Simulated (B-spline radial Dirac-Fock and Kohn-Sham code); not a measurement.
Core and valence levels of Pu²⁸⁺

System: Pu²⁸⁺, 1s2 2s2 2p6 3s2 3p6 3d10 4s2 4p6 4d10 4f14 5s2 5p4; nuclear rms radius 5.8948 fm (A = 244).

Calculated with a radial finite-basis atomic code, using Dirac-Fock ΔSCF + Breit + QED. Correlation and solid-state effects are left out. Energies are counted from the vacuum level. Not every subshell is listed.

All terms are in eV, carry their sign (relaxation lowers the binding energy) and add up to the binding energy; ⟨r⟩ is the mean radius of the orbital in the initial state.

```csv
subshell,−ε (Koopmans),relaxation,Breit,self-energy,vacuum polarisation,binding energy,⟨r⟩ (bohr)
K (1s),123466.8,-91.50,-517.65,-372.68,95.98,122580.9,0.013
L1 (2s),24066.8,-49.35,-65.16,-61.84,15.40,23905.9,0.055
L2 (2p1/2),23227.7,-55.19,-107.60,-6.06,1.95,23060.8,0.044
L3 (2p3/2),18960.1,-48.87,-56.59,-5.72,-0.45,18848.4,0.055
M1 (3s),6762.6,-23.01,-13.29,-14.57,3.62,6715.3,0.142
M2 (3p1/2),6381.5,-24.56,-22.20,-1.81,0.51,6333.4,0.134
M3 (3p3/2),5380.4,-21.28,-11.01,-1.54,-0.14,5346.4,0.152
M4 (3d3/2),4784.1,-24.79,-9.88,0.90,-0.16,4750.1,0.131
M5 (3d5/2),4584.6,-23.69,-6.63,0.40,-0.15,?,0.137
N1 (4s),2326.8,-6.01,-3.39,-3.95,0.99,2314.4,0.307
N2 (4p1/2),2151.8,-6.17,-5.60,-0.42,0.13,2139.7,0.305
N4 (4d3/2),1602.6,-5.20,-1.99,0.27,-0.05,1595.6,0.335
N5 (4d5/2),1552.3,-4.80,-1.18,0.14,-0.05,1546.4,0.345
N6 (4f5/2),1188.4,-5.63,-0.41,0.24,-0.04,1182.6,0.328
N7 (4f7/2),1175.1,-5.40,-0.04,0.19,-0.04,1169.8,0.333
O1 (5s),1032.6,-0.67,-1.06,-1.18,0.30,1030.0,0.603
"O2,3 (5p)",904.1,-0.56,-1.05,-0.10,0.00,902.4,0.669
```

Question: Which binding energy belongs in the row of M5 (3d5/2)?

Answer: 4554.5 eV, the sum of the terms in that row (to rounding).

For the deepest level, K (1s), the Breit terms make up -0.422 % of the binding energy, QED -0.226 % and orbital relaxation -0.075 %.

Spin-orbit splittings: 2p 4212.4 eV, 3p 987.1 eV, 3d 195.6 eV, 4d 49.19 eV, 4f 12.83 eV.

Going to the tabulated ground configuration of the next ion removes an electron from O2,3 (5p), computed at 902.4 eV. NIST lists 890 ± 40 eV as the ionisation energy of this species (theoretical), -12.37 eV from the computed value, within the stated uncertainty.
